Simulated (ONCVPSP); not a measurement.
What one change does to a pseudopotential (francium (Fr), ONCV)

francium, optimised norm-conserving Vanderbilt (ONCV), made with ONCVPSP 4.0.1 (PBE, scalar-relativistic). Core [Xe] 4f14 5d10, reference 6s2 6p6 7s0.5 (charge +0.5). Waves: 6s+7s: rc 2.70 bohr, ncon 4, nbas 8, qcut 4.7 1/bohr, 3 projectors, debl 0.6 Ha; 6p: rc 3.40 bohr, ncon 4, nbas 7, qcut 4.2 1/bohr, 2 projectors, debl 2.9 Ha; d scattering state at 0.18 Ha: rc 2.90 bohr, ncon 3, nbas 7, qcut 3.7 1/bohr, 2 projectors, debl 3.3 Ha. Local part: polynomial inside 2.65 bohr (lpopt 2, dvloc0 0 Ha). Core correction: Teter function, fcfact 4.75, rcfact 1.3.

In the d channel the program set the typed energies aside and used 0.050, 3.350 Ha.

Change: reference 6s2 6p6 7s1.

Cutoffs: the cutoffs (Ha) at which the residual kinetic energy of the hardest occupied pseudo-wave falls to 1 and 0.1 mHa per electron; they do not see the model core or the augmentation charge, which bear on the density cutoff. Errors are all-electron minus pseudo energies relative to the spin-unpolarised reference configuration.

Task: What does the change do?

Result: The potential gets neither clearly harder nor softer (7.2 Ha and 8.6 Ha → 7.2 Ha and 8.6 Ha); neither file shows a bound ghost.

```csv
quantity,base,changed
"cutoff, loose",7.2 Ha,7.2 Ha
"cutoff, tight",8.6 Ha,8.6 Ha
bound ghosts,none,none
GHOST(+) flags under 300 eV,none,none
"largest error over its own tests, meV",+7.2,-60
s: phases at 2.75 bohr within 0.05 rad from the reference energy up to (Ha; the scan ends near 5),4.8,4.9
p: phases at 3.45 bohr within 0.05 rad from the reference energy up to (Ha; the scan ends near 5),0.2,0.3
d: phases at 2.95 bohr within 0.05 rad from the reference energy up to (Ha; the scan ends near 5),n/a,2.0
"rms error of d²Exc/dni dnj with the model core, mHa",0.38,0.37
```

Time and hardware: of two timed runs behind this, the shorter took 9.4 s of wall time and the longer 9.6 s, on one thread (processor not recorded).
